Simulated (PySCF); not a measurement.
Al(H)2(Cl)(HOMe) (CH6AlClO), SMILES CO.[AlH2][Cl] (of its parts, which are bonded in the computed structure), neutral, multiplicity 1.

Geometry: r2SCAN-D4/def2-SVP. The structure was generated by enumeration; whether it is a known compound was not checked.

Two levels are set side by side: TDDFT-PBE/def2-SVPD (PySCF) and TDDFT-PBE0/def2-SVPD (PySCF). Vertical, same geometry. The lowest singlet is HOMO→LUMO 100 % with PBE and HOMO→LUMO 96 % with the other functional; states are paired by order. Differences are taken from unrounded values.

| quantity | TDDFT-PBE0 | TDDFT-PBE | TDDFT-PBE minus TDDFT-PBE0 |
|---|---|---|---|
| lowest singlet excitation (eV) | 5.85 | 4.88 | -0.98 |
| lowest triplet excitation (TDA) (eV) | 5.64 | 4.78 | -0.86 |

Functionals without exact exchange tend to place singlet excitations lower, as here. Differences between two approximate levels are no errors against the true value.

Rough cost on one machine, each run with all the roots and properties that it gave: TDDFT-PBE0 against TDDFT-PBE about 4 times.
